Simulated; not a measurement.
Reactions of CH5NSn (`C=[N][SnH3]`).

Computed with an electronic-structure code on PBE0-D4/def2-TZVP structures; ΔE is electronic, products minus reactants. CBS: MP2 limit from def2 TZ/QZ plus the TZ coupled-cluster correction, frozen cores. This one scheme is used for every species, atoms too. Functionals use def2-TZVPP. Open shells (•) are unrestricted, without spin–orbit coupling. Spin–orbit coupling would lower the free atoms: a little for C; strongly for Sn. Elements past krypton have def2 core potentials. For Sn outer-core shells are correlated without core-valence functions, so the limit isn't a true one: a few kJ/mol of doubt a bond, and 10 to 20 or more in all where bonds break to atoms. Each species was taken in one conformer, which may not be the lowest.

```tsv
reaction	CCSD(T)/CBS(def2) (kJ/mol)
`C=[N][SnH3]` + H₂O → `[OH][SnH3]` + `C=N`	-21
`C=[N][SnH3]` + `CCO` → `OC[CH2][SnH3]` + `C=N`	?
`C=[N][SnH3]` + `CBCl` → `ClB[CH2][SnH3]` + `C=N`	-19
`C=[N][SnH3]` + `[SiH3][AlH][Cl]` → `[SiH3][Al]([Cl])[SnH3]` + `C=N`	-60
`C=[N][SnH3]` → C• + 5 H• + N• + Sn•	2455
`C=[N][SnH3]` + `FBF` → `F[B](F)[SnH3]` + `C=N`	7
`C=[N][SnH3]` + `OCF` → `FC[O][SnH3]` + `C=N`	?
```

Problem. Fill in the missing values. (An estimate is asked.)

Solution. The calculation gave: `C=[N][SnH3]` + `CCO` → `OC[CH2][SnH3]` + `C=N`: +11.0 kJ/mol; `C=[N][SnH3]` + `OCF` → `FC[O][SnH3]` + `C=N`: -33.9 kJ/mol.

Largest T1 diagnostic: 0.014, for `C=[N][SnH3]`.

Wall times of runs on species here (3 to 12 atoms): PBE0-D4/def2-TZVPP single point (14 runs), 0.2 to 3.6 s each; PBE0-D4/def2-TZVP relaxation (14 runs), 0.8 to 63 s each; CCSD(T)/def2-TZVPP single point (14 runs), 0.3 s to 2.9 min each; PBE0-D4/def2-TZVP vibrational analysis (12 runs), 0.8 s to 2.4 min each. They ran on 2 to 4 threads of various Arm Neoverse and Intel Xeon processors (where recorded). Some hosts were shared with other jobs. The program was a development build.
